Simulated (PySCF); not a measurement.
The aim was a calculation of H₂BeO, singlet, at a GFN2-xTB geometry (such geometries of metal compounds can be far from the true shape) with PySCF with CAMB3LYP/cc-pVDZ.

Here is a job for PySCF.
```python
from pyscf import gto, scf, dft

mol = gto.M(
    atom='''
Be   -0.73751984   -0.44075754   -0.04358773
H    -1.85735340   -1.02236202   -0.11290505
O     0.44602288    0.25400706    0.02340449
H     1.23924970    0.75333564    0.10002009
''',
    basis='cc-pvdz',
    verbose=3,
)

mf = dft.RKS(mol)
mf.xc = 'camb3lyp'
mf.omega = 0
mf.kernel()
```

What the program printed (banner, timings and long lists left out):

```
converged SCF energy = -95.5660234198043
```

Task: Diagnose this run.

Result: mf.omega = 0 was set on a range-separated functional. The run ends without an error, but with the wrong result: -95.56602 Eh against -91.17910 Eh for the correct input (-4.39 Eh). Mend: drop the line.
```diff
 mf.xc = 'camb3lyp'
-mf.omega = 0
 mf.kernel()
```
